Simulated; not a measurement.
`C=C[Si](N)(Cl)O[SiH3]` + `[NH2][Zn][OH]` → `[NH2][Zn][O][SiH3]` + `C=C[Si](N)(O)Cl`  (ligand exchange at the Si–O bond)

Computed with an electronic-structure code on PBE0-D4/def2-TZVP structures; ΔE is electronic, products minus reactants. CBS: MP2 limit from def2 TZ/QZ plus the TZ coupled-cluster correction, frozen cores. Functionals use def2-TZVPP. B3LYP here is the variant with VWN-RPA as its local correlation; programs differ in this. Scalar relativity is left out up to krypton. One conformer a species, not always the lowest.

`C=C[Si](N)(Cl)O[SiH3]`:

Z-matrix (Å, degrees):
```
Si
C 1 1.841
Cl 1 2.063 2 111.6
N 1 1.695 2 110.9 3 -116.2
O 1 1.630 2 107.0 3 116.7
C 2 1.330 1 123.0 3 -118.6
H 2 1.088 1 118.2 3 62.0
H 4 1.006 1 121.5 2 -52.5
H 4 1.006 1 121.7 2 152.1
Si 5 1.639 1 142.3 2 -156.9
H 6 1.086 2 121.4 1 0.7
H 6 1.086 2 122.1 1 -179.4
H 10 1.487 5 110.5 1 -45.1
H 10 1.484 5 107.6 1 -164.5
H 10 1.484 5 110.4 1 75.9
```

`[NH2][Zn][OH]`:

Cartesian coordinates in Å:
```
N -0.913 0.766 0.809
Zn 0.368 -0.008 -0.208
O 1.743 -0.550 -1.185
H -1.068 0.353 1.719
H -1.815 0.890 0.370
H 1.685 -1.451 -1.506
```

`[NH2][Zn][O][SiH3]`:

Cartesian coordinates in Å:
```
N -2.594 -1.020 -0.759
Zn -0.957 -0.597 -0.119
O 0.624 -0.351 0.621
Si 1.901 0.646 0.637
H -3.321 -0.342 -0.575
H -2.630 -1.249 -1.743
H 2.404 0.926 -0.741
H 1.566 1.959 1.262
H 3.007 0.028 1.418
```

`C=C[Si](N)(O)Cl`:

Z-matrix (Å, degrees):
```
Si
C 1 1.848
O 1 1.638 2 114.5
N 1 1.704 2 108.9 3 122.1
Cl 1 2.060 2 107.3 3 -113.6
C 2 1.331 1 123.0 3 -103.3
H 2 1.088 1 118.4 3 76.1
H 3 0.959 1 115.8 2 58.0
H 4 1.008 1 118.4 2 -168.1
H 4 1.008 1 119.4 2 52.0
H 6 1.086 2 121.5 1 -0.4
H 6 1.087 2 122.2 1 179.5
```

(1) Is it downhill or uphill in electronic energy at CCSD(T)/CBS, and by how much? (An estimate is asked.)

(2) What do these levels give: PBE-D4, r2SCAN-D4, PBE0-D4, B3LYP-D4, ωB97M-V, r2SCAN, HF/def2-TZVPP, SCS-MP2/def2-TZVPP, CCSD/def2-TZVPP, HF/def2-QZVPP, MP2/def2-QZVPP, CCSD/CBS(def2)? (Best estimate.)

Largest T1 diagnostic among the species: 0.017.

Answers

(1) The calculation gave: Nearly level: ΔE = -0.01 eV.

(2) The calculation gave: PBE-D4 0.01, r2SCAN-D4 -0.02, PBE0-D4 -0.01, B3LYP-D4 0.03, ωB97M-V -0.01, r2SCAN -0.03, HF/def2-TZVPP -0.10, SCS-MP2/def2-TZVPP -0.04, CCSD/def2-TZVPP -0.05, HF/def2-QZVPP -0.09, MP2/def2-QZVPP -0.01, CCSD/CBS(def2) -0.02 eV.

The D4 term adds +0.06 eV with B3LYP and +0.04 eV with PBE0; it sums over pairs of atoms, weighted by their polarisabilities, and B3LYP, whose exchange is more repulsive, gets the larger term. In def2-TZVPP, CCSD(T) changes the Hartree–Fock value by +0.06 eV (the triples alone add +0.01 eV) and MP2 changes it by +0.07 eV.

Wall-clock times of runs on species here (6 to 15 atoms): PBE0-D4/def2-TZVPP single point (4 runs), 2.3 to 6 s each on 2 to 4 threads, plus one NVIDIA H100 GPU for 2 of the runs; B3LYP-D4/def2-TZVPP single point (4 runs), 2.4 to 6 s each on 2 to 4 threads, plus one NVIDIA H100 GPU for 2 of the runs; B97M-V/def2-TZVPP single point (2 runs), 4.4 to 9 s each on 4 threads; wB97M-V/def2-TZVPP single point (4 runs), 5 to 15 s each on 2 to 4 threads, plus one NVIDIA H100 GPU for 2 of the runs; MP2/def2-QZVPP single point (2 runs), 4.1 to 28 s each on one NVIDIA H100 GPU, with 2 threads; PBE0-D4/def2-TZVP vibrational analysis (2 runs), 65 s to 1.9 min each on 4 threads. They ran on AMD EPYC 7R13 or Arm Neoverse V1 (where recorded). Some hosts and some GPUs were shared, so the times are rough. The program was a development build.
